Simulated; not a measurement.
Reactions of CH8BNOSi, SMILES `CNB[SiH2]O`.

Isolated molecules relaxed with PBE0-D4/def2-TZVP; ΔE leaves out vibrations. CCSD(T)/CBS adds triple-zeta CCSD(T) − MP2 to the extrapolated MP2 energy (def2 sets, frozen cores). This one scheme is used for every species. DFT in def2-TZVPP. For Br, Ga, Ge outer-core shells are correlated without core-valence functions, which leaves a few kJ/mol of doubt a bond. Scalar relativity is left out up to krypton. One conformer a species, not always the lowest.

| reaction | CCSD/CBS(def2) (kJ/mol) | ωB97M-V (kJ/mol) |
| --- | --- | --- |
| `CNB[SiH2]O` + `CSS` → `CSS[SiH2]O` + `BNC` | -95 | -99 |
| `CNB[SiH2]O` + `O[Si](F)(F)[SiH3]` → `O[SiH2][Si](O)(F)F` + `CNB[SiH3]` | 1 | 0 |
| `CNB[SiH2]O` + `[NH2][GaH][OH]` → `[NH2][GaH][O][SiH2]O` + `BNC` | -162 | -163 |
| `CNB[SiH2]O` + `Cl[SiH2][S][GeH3]` → `O[SiH2]S[SiH2]Cl` + `CN[BH][GeH3]` | -51 | -53 |
| `CNB[SiH2]O` + `CBCl` → `CNBCl` + `CB[SiH2]O` | 16 | 17 |
| `CNB[SiH2]O` + `BN` → `BNBNC` + `O[SiH3]` | -82 | -82 |
| `CNB[SiH2]O` + `C[CH2][GeH3]` → `O[SiH2][BH][GeH3]` + `CCNC` | 196 | 201 |
| `CNB[SiH2]O` + `O[SiH3]` → `O[SiH2]BO[SiH3]` + CH₃NH₂ | 24 | 27 |
| `CNB[SiH2]O` + CH₄ → `CB[SiH2]O` + CH₃NH₂ | 158 | 160 |
| `CNB[SiH2]O` + `N=CBr` → `C/N=C\Br` + `NB[SiH2]O` | -23 | -23 |

Q: Give the CCSD(T)/CBS values in the same order. (Estimate.)

A: the program gave: -98, 1, -160, -53, 18, -80, 199, 27, 161, -26 kJ/mol.

Largest T1 diagnostic: 0.014, for `[NH2][GaH][OH]`.

Wall times of runs on species here (5 to 13 atoms): PBE0-D4/def2-TZVPP single point (27 runs), 0.25 to 5.5 s each on 2 to 4 threads; PBE0-D4/def2-TZVP vibrational analysis (21 runs), 1.7 s to 4.8 min each on 2 to 4 threads, plus one NVIDIA H100 GPU for one of the runs. They ran on various AMD EPYC, Arm Neoverse and Intel Xeon processors (where recorded). Some hosts and some GPUs were shared, so the times are rough. The program was a development build.
